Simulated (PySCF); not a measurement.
From a computed spectrum to the compound

A species of 7 atoms with charge 1 has these harmonic modes (PBE0, small Gaussian bases with core potentials, PySCF 2.14.0):

```csv
cm⁻¹,km/mol,symmetry
26,0.2,a1
102,5.7,b2
106,0.0,a2
123,38.1,b1
166,18.3,a1
323,24.3,a1
326,188.8,b2
526,15.4,b2
531,15.9,a1
532,0.0,a2
536,25.9,b1
1046,130.5,b2
1053,12.5,a1
2005,3450.9,b2
2057,973.8,a1
```

(1) Which species is it, and in which structure?

Answers

(1) [Dy(NCS)2]+ (singlet in the valence; each metal's 4f electrons, 9 of them, lie in its core potential, out of spins and levels):
```xyz
7

Dy    0.0000    0.0000   -0.9705
N     1.7116    0.0000    0.2012
C     2.6287    0.0000    1.0074
S     3.8059    0.0000    2.0217
N    -1.7116    0.0000    0.2012
C    -2.6287    0.0000    1.0074
S    -3.8059    0.0000    2.0217
```
Ideal gas at 298.15 K and 1 bar: S = 420.4 J/(mol K), Cp = 110.0 J/(mol K), H − H(0 K) = 23.8 kJ/mol (rigid rotor, harmonic modes, spin degeneracy alone, that of the 4f electrons in the core included; the modes under 60 cm⁻¹ make these uncertain). An lcecp potential fixes the number of 4f electrons, so in runs with it no electron can move into or out of that shell.
 This is one of several that fit.

The PySCF run behind this (7 atoms in its input) took 87 s of wall time on 2 threads of AMD EPYC 7R43 (Zen 3). The host was shared, so the time is rough.
